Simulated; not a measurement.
Input:

Input:
```yaml
crystal:
  periodic: [false, false, false]
  atoms:
    - {symbol: C, position_ang: [-1.57917464, 0.14857349, -0.08929637]}
    - {symbol: C, position_ang: [-0.27344075, -0.45258751, -0.46410507]}
    - {symbol: N, position_ang: [0.85890302, -0.02120900, 0.10449428]}
    - {symbol: C, position_ang: [1.84024213, 0.38058842, 0.62392539]}
    - {symbol: H, position_ang: [-1.59476944, 1.22313460, -0.30006660]}
    - {symbol: H, position_ang: [-1.77426594, 0.03353029, 0.98205094]}
    - {symbol: H, position_ang: [-2.38906761, -0.32425806, -0.64181266]}
    - {symbol: H, position_ang: [-0.17997858, -1.24339010, -1.19477523]}
basis:
  gaussian:
    orbitals: 6-31G*
hamiltonian:
  xc: {name: PBE0}
magnetization: {spin_polarized: true, initial_magnetization: 1}
```

**Question.** What final total energy does it print?

**Answer.** -171.16849 Eh (PBE0/6-31G*).

It need not be the lowest isomer of its formula.
